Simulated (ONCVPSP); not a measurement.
# polonium (Po), ONCV: configuration errors across variants

Po (Z = 84), optimised norm-conserving Vanderbilt (ONCV), made with ONCVPSP 4.0.1 (LDA (Perdew-Wang 92), scalar-relativistic). Core [Xe] 4f14, reference 5d10 6s1 6p5. Waves: 6s: rc 1.60 bohr, ncon 3, nbas 8, qcut 3.2 1/bohr, 2 projectors, debl 1.7 Ha; 6p: rc 2.25 bohr, ncon 5, nbas 8, qcut 4.4 1/bohr, 3 projectors, debl 3 Ha; 5d: rc 1.25 bohr, ncon 3, nbas 8, qcut 8.4 1/bohr, 3 projectors, debl 3.7 Ha. Local part: polynomial inside 1.00 bohr (lpopt 2, dvloc0 1 Ha). Core correction: none.

All-electron excitation energies from the reference (eV): (1) 5d10 6s2 6p4 -11.566; (2) 5d10 6s2 6p3 -2.140; (3) 5d10 6s2 6p2 15.140; (4) 5d9 6s2 6p4 28.289.

2 further variants failed, have other tests or another functional or relativity, and are left out.

A true bound ghost makes a file unfit for plane-wave use even where its test errors are small: the radial tests pick states by their node count and pass the ghost by.

Errors AE − PS in meV (a dash: test not solved or not reliable):

| change | (1) | (2) | (3) | (4) | bound ghosts | GHOST(+) flags above zero |
| --- | --- | --- | --- | --- | --- | --- |
| base | -2.3 | -10 | -22 | -104 | s | p |
| local potential polynomial inside 1.00 bohr (lpopt 2, dvloc0 0 Ha) | -2.3 | -10 | -22 | -104 | s | p |
| d: nproj 2 | -2.3 | -10 | -22 | -104 | s | p |
| s: qcut 3.5; p: qcut 4.8; d: qcut 9.2 | -0.7 | -8.5 | -20 | -115 | s, p | p |
| s: rc 2.26 | -33 | -42 | -52 | +73 | s | p |
| core correction polynomial model core, fcfact 0.3 | -4.3 | -12 | -25 | -137 | s | p |

Problem. Give the same row for: p: debl 0.3.

Solution. -2.9, -10, -22, -124; bound ghosts: s, p; GHOST(+) flags above zero: p.

Time and hardware: 7 timed runs behind this needed 6.8 to 9.1 s of wall time each (median 8.6 s), on one thread (processor not recorded).
